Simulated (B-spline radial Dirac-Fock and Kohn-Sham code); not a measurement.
These are calculated numbers from a radial finite-basis atomic code; the model is configuration-average Dirac-Fock orbitals.

Q: This computed X-ray form factor belongs to an atom or ion in its tabulated ground configuration. Which?

```
sin θ/λ (Å⁻¹)      f₀
         0.09  17.986
         0.24  17.901
         0.35  17.790
         0.42  17.698
         0.51  17.558
          0.9  16.679
         1.31  15.382
         2.33  11.562
         3.41   8.334
```

A: Ra⁷⁰⁺, with 18 electrons in [Ne] 3s2 3p6. f₀ tends to the number of electrons as s goes to zero, which the first rows give only roughly, and the rate of fall reflects the nuclear charge, 88.

Q: This computed X-ray form factor belongs to an atom or ion in its tabulated ground configuration. Which?

```tsv
sin θ/λ (Å⁻¹)	f₀
0.15	57.426
0.2	54.019
0.45	38.650
0.6	32.237
0.9	23.350
1.1	19.673
2.5	8.859
3.5	5.601
6	3.146
```

A: Tb⁺, with 64 electrons in [Xe] 4f9 6s1. f₀ tends to the number of electrons as s goes to zero, which the first rows give only roughly, and the rate of fall reflects the nuclear charge, 65.

Q: This computed X-ray form factor belongs to an atom or ion in its tabulated ground configuration. Which?

```csv
sin θ/λ (Å⁻¹),f₀
0.1,4.999
0.15,4.998
0.4,4.984
0.6,4.965
1.1,4.882
1.4,4.812
1.6,4.757
1.8,4.695
3.5,3.996
```

A: At⁸⁰⁺, with 5 electrons in [He] 2s2 2p1. f₀ tends to the number of electrons as s goes to zero, which the first rows give only roughly, and the rate of fall reflects the nuclear charge, 85.
